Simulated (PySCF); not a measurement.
ClGeH₅OSi, SMILES Cl[SiH2][O][GeH3]. Heavy atoms are numbered as in [SiH2:1]([Cl:2])[O:3][GeH3:4]. Hydrogens are named by the atom that carries them.

Coordinates come from a PBE0-D3(BJ)/def2-SVP optimisation. The structure was generated by enumeration, and PubChem lists no compound with its InChIKey, so it may never have been made. One conformer was computed; it need not be the lowest.

Computed with PBE/def2-TZVP run with PySCF.

Atomic charges (e), one atom of each kind:

```
atom        meta-Löwdin    Mulliken
----------  -----------  ----------
Si1 (SiH2)         0.86        0.42
Cl2               -0.31  (withheld)
O3                -0.77       -0.39
Ge4 (GeH3)         0.57  (withheld)
H on Si1          -0.10  (withheld)
H on Ge4          -0.05        0.01
```

**Question.** Fill in the missing entries. (An estimate is asked for; the answer gives what the named calculation found.)

**Answer.** 
- Cl2, Mulliken: -0.24
- Ge4 (GeH3), Mulliken: 0.25
- H on Si1, Mulliken: -0.03
